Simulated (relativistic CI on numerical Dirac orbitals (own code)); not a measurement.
Cn³⁵⁺: sensitivity of the levels to the model

Base calculation: Dirac-Coulomb-Breit CI, orbitals from a KLI potential per configuration, QED by a radiative potential, unscaled Slater integrals.

CI space (outside the closed core [Kr] 4d10 4f14): 5s2 5p6 5d9, 5s2 5p6 5d8 5f, 5s2 5p5 5d10, 5s2 5p6 5d8 6s, 5s2 5p6 5d8 5g, 5s2 5p5 5d9 5f, 5s 5p6 5d10, 5s2 5p6 5d7 5f 6s, 5s2 5p6 5d8 6p, 5s2 5p5 5d9 5g, 5s 5p6 5d9 5f, 5s2 5p6 5d7 6s 6p, 5s2 5p6 5d8 6d, 5s2 5p5 5d9 6s, 5s2 5p6 5d7 6s2, 5s2 5p6 5d6 5f 6s2, 5s2 5p6 5d6 5g 6s2, 5s2 5p5 5d7 5f 6s2. Double excitations out of closed p, d and f shells are left out; levels of such configurations are missing from the list, as are those of other unlisted configurations, and high levels can miss mixing partners.

Variants: (1) valence Slater integrals scaled by 0.9; (2) only the first 3 configurations; (3) one mean potential for all configurations. Shifts of the energy above 5s2 5p6 5d9 2D_5/2, in cm⁻¹, for the lowest level and the first level of each name with at least 55 % of one term (blank where a level changes its place among those of its configuration and J or its character, or is not in the variant):

```
                  Level     Base   Δ(1)    Δ(2)   Δ(3)
     5s2 5p6 5d9 2D_5/2        0      0       0      0
     5s2 5p6 5d9 2D_3/2   302407   -516   -2286    -48
5s2 5p6 5d8 5f 4I°_15/2  1693988  +3865   -8585  -1667
5s2 5p6 5d8 5f 4H°_13/2  1708574  +2488   -9282  -1663
 5s2 5p6 5d8 5f 4F°_3/2  1893523  +6265  -10853  -1663
5s2 5p6 5d8 5f 4I°_11/2  1926836  +2877   -9583  -1664
5s2 5p6 5d8 5f 2K°_13/2  1944142  +1245   -8956  -1667
  5s2 5p6 5d8 6s 4F_9/2  1955412   +527          -3239
  5s2 5p6 5d8 6s 2F_7/2  1975073  -1395          -3166
5s2 5p6 5d8 5f 2I°_11/2  1998312  -3484  -10235  -1662
5s2 5p6 5d8 5f 2K°_15/2  2017051  +1347   -8672  -1668
```

At this charge energies of transitions that change n are usually good to better than 1 %, and those within a shell (Δn = 0) to a few per cent.

Ionisation energy from the two ground configurations alone: base 1234 eV.

LS names give the leading component of a level, which can be under half, so a name can repeat, a term be missing and a line seem to break the LS rules.

Run times: 4 timed runs behind this needed 0.23 to 2.7 s of wall time each, on one thread of Arm Neoverse V2. The hosts were shared with other jobs, which can slow a run.
